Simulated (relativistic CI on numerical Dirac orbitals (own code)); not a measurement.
# Sensitivity of the levels of Lr⁸⁺ to α and to the nuclear radius

Computed by Dirac-Coulomb-Breit CI, KLI orbitals optimised for each configuration, derivatives by finite differences, unscaled Slater integrals, QED left out (own radial code, finite nucleus).

Configurations in the expansion (outside the closed core [Xe] 4f14 5d10): 5f9 6s2 6p6, 5f11 6s 6p5, 5f11 6p6, 5f9 6p6 7s2. Levels of other configurations are missing.

With x = (α/α₀)² − 1 an excitation energy changes as ω = ω₀ + qx; K = 2q/ω₀ is the relative enhancement. Terms are leading LS components, so labels can repeat. The field-shift factor is F = δν/δ⟨r²⟩ for the transition from the lowest level.

Lowest level 5f9 6s2 6p6 6H°_15/2.

| Level | ω₀ (cm⁻¹) | q (cm⁻¹) | K | F (GHz/fm²) |
| --- | --- | --- | --- | --- |
| 5f9 6s2 6p6 4F°_9/2 | 11707.4 | -2552 | -0.436 | 1.14 |
| 5f9 6s2 6p6 6F°_11/2 | 12761.8 | 1566 | 0.245 | 2.59 |
| 5f9 6s2 6p6 6H°_13/2 | 16596.7 | 17780 | 2.14 | 8.34 |
| 5f9 6s2 6p6 4D°_3/2 | 21152.0 | -3764 | -0.356 | 2.3 |
| 5f9 6s2 6p6 6F°_11/2 | 23353.7 | 18830 | 1.61 | 9.73 |
| 5f9 6s2 6p6 6H°_9/2 | 25738.7 | 18760 | 1.46 | 10.2 |
| 5f9 6s2 6p6 6F°_7/2 | 26308.6 | 15010 | 1.14 | 9.08 |
| 5f9 6s2 6p6 2K°_15/2 | 27082.1 | 8369 | 0.618 | 7.14 |
| 5f9 6s2 6p6 6H°_7/2 | 27751.4 | 13340 | 0.961 | 8.86 |
| 5f9 6s2 6p6 6H°_5/2 | 28716.3 | 7835 | 0.546 | 7.24 |
| 5f9 6s2 6p6 6F°_5/2 | 32226.1 | 19230 | 1.19 | 11.4 |
| 5f9 6s2 6p6 6F°_1/2 | 32376.8 | 16590 | 1.03 | 10.6 |
| 5f9 6s2 6p6 4K°_17/2 | 35489.5 | 11410 | 0.643 | 9.42 |

At this charge configurations can still be misplaced by up to about 7 % of their energy. Terms inside the open d or f shell come out 10 to 20 % too wide with unscaled integrals. Levels and lines within the n = 5 or 6 shells can be off by up to 10 % or somewhat more, and those that change n by about 2 %, since core polarisation is missing.
